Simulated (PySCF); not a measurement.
This PySCF input asks for the NMR shieldings of `InChI=1S/C7H13P/c1-3-7-4-5-8(2)6-7/h6H,3-5H2,1-2H3`; the geometry comes from GFN2-xTB.

```python
import basis_set_exchange as bse
import numpy as np
from pyscf import gto, dft
from pyscf.prop import nmr

atoms = """
C     2.501954    1.508786    0.286474
C     1.934538    0.161486    0.711943
C     0.578834   -0.147773    0.153375
C    -0.152741    0.618043   -0.649336
P    -1.760683   -0.089847   -1.130939
C    -2.768117    0.582628    0.284544
C    -1.233618   -1.717452   -0.376470
C    -0.053675   -1.452660    0.560471
H     1.855844    2.318434    0.616861
H     3.486624    1.654904    0.724728
H     2.597175    1.557971   -0.795570
H     2.621258   -0.633948    0.403961
H     1.871913    0.119532    1.804783
H     0.149549    1.579709   -1.028429
H    -3.725885    0.066474    0.310931
H    -2.253648    0.457146    1.234961
H    -2.951483    1.640979    0.109864
H    -0.919973   -2.359829   -1.203337
H    -2.071949   -2.205690    0.121471
H     0.673357   -2.266745    0.518482
H    -0.388194   -1.375207    1.599883
"""
names = dict.fromkeys(["C", "P", "H"], "pcSseg-1")
basis = {el: gto.basis.parse(bse.get_basis(n, elements=[el], fmt="nwchem")) for el, n in names.items()}
mol = gto.M(atom=atoms, basis=basis, charge=0, verbose=0)
mf = dft.RKS(mol, xc="PBE0")
mf.grids.level = 2
mf.grids.alignment = dft.numint.BLKSIZE   # the property module wants whole blocks of grid points
mf.conv_tol = 1e-9
mf.kernel()

calc = nmr.RKS(mf)   # GIAO
C = mf.mo_coeff
Co = C[:, mf.mo_occ > 0]
resp = mf.gen_response(singlet=True, hermi=2)
def vind(x):   # induced exchange potential for any number of trial vectors
    d = np.einsum("pi,xij,qj->xpq", C, 2 * x.reshape(-1, C.shape[1], Co.shape[1]), Co, optimize=True)
    return np.einsum("xpq,pi,qj->xij", resp(d - d.transpose(0, 2, 1)), C, Co, optimize=True).ravel()
mo1, _ = nmr.rhf.solve_mo1(calc, with_cphf=vind)
sigma = calc.kernel(mo1)
for i, s in enumerate(sigma):   # ppm
    w = np.linalg.eigvalsh((s + s.T) / 2)
    print("%2d %-2s iso %8.1f  s11 %8.1f  s22 %8.1f  s33 %8.1f" % (i, mol.atom_pure_symbol(i), w.mean(), *w))
```

Q: Give the expected output.

A: 
```
 0 C  iso    173.5  s11    166.1  s22    170.2  s33    184.3
 1 C  iso    156.5  s11    143.2  s22    154.0  s33    172.4
 2 C  iso     21.1  s11    -82.8  s22     23.8  s33    122.4
 3 C  iso     56.4  s11    -38.1  s22     58.2  s33    149.2
 4 P  iso    344.6  s11    263.8  s22    345.7  s33    424.2
 5 C  iso    170.6  s11    154.7  s22    171.1  s33    185.9
 6 C  iso    158.4  s11    137.1  s22    165.5  s33    172.6
 7 C  iso    145.5  s11    110.2  s22    146.6  s33    179.6
 8 H  iso     30.5  s11     26.3  s22     29.2  s33     35.9
 9 H  iso     30.5  s11     25.5  s22     27.9  s33     38.0
10 H  iso     30.5  s11     26.3  s22     29.0  s33     36.1
11 H  iso     29.5  s11     24.1  s22     29.7  s33     34.7
12 H  iso     29.6  s11     24.4  s22     29.9  s33     34.5
13 H  iso     25.8  s11     23.4  s22     24.9  s33     29.1
14 H  iso     30.9  s11     26.6  s22     27.5  s33     38.8
15 H  iso     30.6  s11     25.6  s22     31.1  s33     35.2
16 H  iso     30.7  s11     26.5  s22     28.0  s33     37.6
17 H  iso     29.7  s11     23.9  s22     28.1  s33     37.0
18 H  iso     30.1  s11     26.1  s22     27.8  s33     36.5
19 H  iso     29.3  s11     23.9  s22     29.2  s33     34.7
20 H  iso     28.7  s11     24.8  s22     27.9  s33     33.6
```

These numbers come from an equivalent density-fitted implementation of the same equations, which agrees with the script to about 0.01 ppm for H and up to a few tenths of a ppm for heavy atoms, so last digits may differ.

Size and cost of the density-fitted run: 208 basis functions, 29 s wall time on 1 thread of an Arm Neoverse V2, shared host; peak memory 1 GiB.
